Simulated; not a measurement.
The rutherfordium anion Rf- inside a hard spherical wall (all orbitals vanish at R), configuration held at [Rn] 5f14 6d3 7s2 and not refilled when levels cross. All-electron calculation, scalar-relativistic Kohn-Sham, r2SCAN, spin-polarised, spherical densities, finite nucleus; open shells are filled with parallel spins first (spin-orbit coupling, left out, can overturn this in heavy ions); meta-GGA in the generalised Kohn-Sham scheme; Fermi nuclear charge, rms radius 5.95 fm (estimated from 0.836 A^(1/3) + 0.57 fm). Program: a radial shooting solver on a logarithmic mesh with Libxc functionals. Eigenvalues in eV for spin up, with the zero of energy where the potential of the charges vanishes at infinity; a dash marks a level that is unbound or too diffuse for the functional's potential to be trusted. A positive occupied level is held by the wall or, in an anion where self-interaction has pushed it up, behind a barrier. The pressure on the wall is -dE/dV.

| R (bohr) | E (hartree) | kinetic (hartree) | e(6p) | e(5f) | e(7s) | e(7p, empty) | e(6d) | e(7d, empty) | pressure (GPa) |
|---|---|---|---|---|---|---|---|---|---|
| 20 | -38465.6423 | 48113.760 | -29.811 | -12.925 | -2.186 | 1.676 | 1.788 | 2.289 | 0.00378 |
| 10 | -38465.6260 | 48113.765 | -28.191 | -11.262 | -1.048 | 3.269 | 3.104 | 7.173 | 0.156 |
| 8 | -38465.5980 | 48113.880 | -27.025 | -10.057 | -0.268 | 4.594 | 4.069 | 10.815 | 0.969 |
| 6 | -38465.4634 | 48114.425 | -24.028 | -6.912 | 2.128 | 8.704 | 6.718 | 19.815 | 9.26 |
| 5 | -38465.2237 | 48115.312 | -21.027 | -3.672 | 5.400 | 14.275 | 9.754 | 30.171 | 35.6 |
| 4 | -38464.5095 | 48117.938 | -15.917 | 2.074 | 13.519 | 27.618 | 15.948 | 51.718 | 183 |
| 3.5 | -38463.5936 | 48121.463 | -11.533 | 7.128 | 22.621 | 41.744 | 21.960 | 72.270 | 499 |
| 2.5 | -38456.1209 | 48150.916 | 11.541 | 32.108 | 80.770 | 121.78 | 55.098 | 175.66 | 6580 |
| 2 | -38438.9982 | 48214.928 | 50.835 | 67.576 | 182.54 | 248.02 | 110.14 | 325.09 | 35300 |
| 1.5 | -38368.9775 | 48457.316 | 185.55 | 160.41 | 492.44 | 608.16 | 285.78 | 724.70 | 291000 |

Time and hardware: 10 timed runs behind this took 0.23 to 0.45 s of wall time each (median 0.26 s), on one thread (processor not recorded).
